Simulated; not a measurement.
Trial structure: GeF(OH)3, start shape: square planar, trans F/O, O/O.

```xyz
8

Ge     0.2957     0.0000     0.1099
F      2.0705     0.0000     0.1099
O      0.2957     1.8651     0.1099
H      0.2957     2.2750    -0.7692
O     -1.5694     0.0000     0.1099
H     -1.9793     0.0000    -0.7692
O      0.2957    -1.8651     0.1099
H      0.2957    -2.2750     0.9890
```
Charge 0, spin multiplicity 1.

### Question
What does the optimisation end at, by PBE0/def2-TZVP, restricted?

### Answer
After 18 energy evaluations the energy has fallen by 74.8 kcal/mol and the intended bonds are there, in a shape that is tetrahedral. The end point (C1): minimum.

Final distances Ge1–F2 1.729 Å, Ge1–O3 1.745 Å, Ge1–O5 1.741 Å, Ge1–O7 1.744 Å; angles at Ge1 106, 108, 109, 110, 112, 112°.

Bonds are judged by distance (1.2 times the sum of covalent radii, 1.32 for bridging hydrogen, 1.5 where pieces are held stiffly; atoms across a flat four-ring of two O, N, S or halogen bridges, and doubly bridged s-block atoms, are not joined).
